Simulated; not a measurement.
Reactions of `C=CC1CC1`.

Computed with an electronic-structure code on PBE0-D4/def2-TZVP structures; ΔE is electronic, products minus reactants. CBS: MP2 limit from def2 TZ/QZ plus the TZ coupled-cluster correction, frozen cores. This one scheme is used for every species, atoms too. DFT in def2-TZVPP. B3LYP here is the variant with VWN-RPA as its local correlation; programs differ in this. No spin–orbit coupling; open shells (•) take unrestricted orbitals. Spin–orbit coupling would lower the free atoms: a little for C. For Ga outer-core shells are correlated without core-valence functions, so the limit isn't a true one: a few kJ/mol of doubt a bond, and 10 to 20 or more in all where bonds break to atoms. Scalar relativity is left out up to krypton. Each species was taken in one conformer, which may not be the lowest.

| reaction | CCSD(T)/CBS(def2) (kJ/mol) |
| --- | --- |
| `C=CC1CC1` + `CCN` → `C=CNCC` + `C1CC1` | 15 |
| `C=CC1CC1` → `C=C=CCC` | ? |
| `C=CC1CC1` + `[CH3][GaH2]` → `C=C[CH2][GaH2]` + `C1CC1` | ? |
| `C=CC1CC1` → `C=CCC=C` | -19 |
| `C=CC1CC1` + H–F → `FC1CC1` + `C=C` | 71 |
| `C=CC1CC1` → `C1C[C@H]2C[C@@H]12` | 28 |
| `C=CC1CC1` + H₂O → `OC1CC1` + `C=C` | ? |
| `C=CC1CC1` → `C1=CCCC1` | -95 |
| `C=CC1CC1` → `CC1=CC1C` | 88 |
| `C=CC1CC1` → 5 C• + 8 H• | 5424 |

Task: Fill in the missing values. (An estimate is asked.)

Result: Computed: `C=CC1CC1` → `C=C=CCC`: +18.8 kJ/mol; `C=CC1CC1` + `[CH3][GaH2]` → `C=C[CH2][GaH2]` + `C1CC1`: +4.1 kJ/mol; `C=CC1CC1` + H₂O → `OC1CC1` + `C=C`: +67.9 kJ/mol.

Largest T1 diagnostic: 0.013, for `C=C[CH2][GaH2]`.

Wall-clock times of runs on species here (2 to 14 atoms): PBE0-D4/def2-TZVPP single point (16 runs), 0.15 to 4.5 s each on 2 to 4 threads, plus one NVIDIA H100 GPU for one of the runs; PBE0-D4/def2-TZVP vibrational analysis (14 runs), 0.8 s to 3 min each on 2 to 4 threads. They ran on various AMD EPYC, Arm Neoverse and Intel Xeon processors (where recorded). Some hosts and some GPUs were shared, and the program was a development build.
